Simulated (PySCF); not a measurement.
Static polarisabilities and like-pair C6 coefficients by linear response at CAM-B3LYP/def2-SVPD (PySCF, frozen core in the response, non-relativistic, gas phase), PBE0-D3(BJ)/def2-SVP geometries, one conformer each; atomic units unless stated.

| label | species | α | C6 |
| --- | --- | --- | --- |
| P | `CC(C)[C@H](C)C(=O)O` | 79.5 | 2923 |
| Q | `F/C=C(/F)CF` | 40.4 | 782.4 |
| R | `F/C=C\C(F)F` | 40.3 | 784.3 |
| S | `CCCCCOC=O` | 81.4 | 3016 |
| T | `F/C=C/C(F)F` | 40.3 | 784.6 |
| U | `C=C(F)C(F)F` | 39.9 | 775.7 |

Task: Estimate the unlike-pair coefficients by the rule C6(AB) = 2·C6(AA)·C6(BB) / [C6(AA)·αB/αA + C6(BB)·αA/αB], and compare with the geometric mean, for PT, PU, QS, QT, QU, RS, RT and ST.

Result: 
```tsv
pair	combination rule	geometric mean	ratio
PT	1514	1514	1.000
PU	1505	1506	1.000
QS	1536	1536	1.000
QT	783.5	783.5	1.000
QU	779	779	1.000
RS	1537	1538	1.000
RT	784.4	784.4	1.000
ST	1538	1538	1.000
```

The rule is exact for one-pole polarisabilities and never exceeds the geometric mean; the two meet where both partners have the same effective excitation energy. These unlike-pair values are estimates, not computed integrals.

Run times: 6 timed runs behind this (TDDFT CAM-B3LYP/def2-SVPD; inputs of 9 to 20 atoms) needed 38 s to 1.7 min of wall time each (median 62 s), on one thread of Arm Neoverse N1 or Arm Neoverse V1 (where recorded). Some hosts were shared with other jobs.
